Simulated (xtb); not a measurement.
thioethanol (C₂H₆S), singlet, at a GFN2-xTB geometry.

Input for xtb:
```
$ xtb mol.xyz --gfn 2 --vomega --json

# file mol.xyz
9

C      1.52061639     0.69110205    -0.00537013
C      0.01160357     0.83116525     0.00317706
S     -0.76180616    -0.83788851     0.00077464
H     -2.02039087    -0.40414507     0.00913826
H     -0.33041049     1.34965505     0.89884698
H     -0.33986788     1.35660473    -0.88474809
H      1.98452811     1.67524859    -0.00399531
H      1.85553895     0.14418625     0.87317856
H      1.84618103     0.15106283    -0.89165625
```

Task: Give the vertical ionisation energy (with the method's empirical shift) at the level GFN2-xTB run with xtb.

Result: 8.82 eV

Task: What is the computed vertical electron affinity (with the method's empirical shift) (GFN2-xTB)?

Result: -2.54 eV
